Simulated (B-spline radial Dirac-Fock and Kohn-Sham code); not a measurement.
Md⁶⁺: input and output of one calculation

ΔSCF core binding energies without Breit or QED terms, calculated with an atomic code on a B-spline grid. Keys: rel is the Hamiltonian (dirac, or spin-free x2c and nr, where L3 and M5 stand for the whole 2p and 3d shells), method is hf or an exchange,correlation pair (spin-unpolarised, also for the hole states), nuc the nuclear model, radius_factor scales its radius, rmax is the box in bohr, h the logarithmic mesh step, order the B-spline order, points the quadrature points per cell, c_factor scales the speed of light, and damp, ndamp, maxit and tol steer the iteration. The run stops when the commutator error falls below 10·tol·max(1, Z/10), or the numerical noise floor, and the energy has settled to about 1e-8 Ha; the virial ratio is −V/T.

Input (task.json):

```json
{"items": [{"Z": 101, "q": 6, "cfg": [[1, 0, 2], [2, 0, 2], [2, 1, 6], [3, 0, 2], [3, 1, 6], [3, 2, 10], [4, 0, 2], [4, 1, 6], [4, 2, 10], [4, 3, 14], [5, 0, 2], [5, 1, 6], [5, 2, 10], [5, 3, 9], [6, 0, 2], [6, 1, 6]], "A": 258, "rrms": 5.8921, "do": "settings", "holes": ["K", "L3", "M5"],
  "settings": [{"rel": "dirac", "method": "hf", "nuc": "fermi", "radius_factor": 1.0, "rmax": 45.0, "h": 0.3, "order": 8, "points": 10, "c_factor": 1.0, "maxit": 68, "damp": 0.5, "ndamp": 3, "tol": 1e-14}]}]}
```

Command: `python xray2_run.py task.json out`

Ground-state iterations:

```
iter   energy (Ha)        error
   1   -35752.56034973  5.24e+00
   2   -35775.95737044  8.76e-01
   3   -35784.27703296  2.53e-01
   4   -35784.88920990  9.09e-02
   5   -35784.95167103  2.57e-02
   6   -35784.95921888  9.06e-03
   7   -35784.96021839  9.29e-04
   8   -35784.96022981  2.79e-04
   9   -35784.96023063  8.74e-06
  10   -35784.96023063  1.13e-06
  11   -35784.96023063  2.60e-08
```

The ground state converged in 11 iterations, with total energy -35784.96023 Ha, virial ratio 1.77192 and highest orbital energy -98.92 eV. ΔSCF binding energies: K (1s) 146649.7 eV, L3 (2p3/2) 21537.2 eV, M5 (3d5/2) 4730.2 eV.

One setting is outside the advised range (tolerance below the noise), but here it does no visible harm: the result matches the run with default settings.
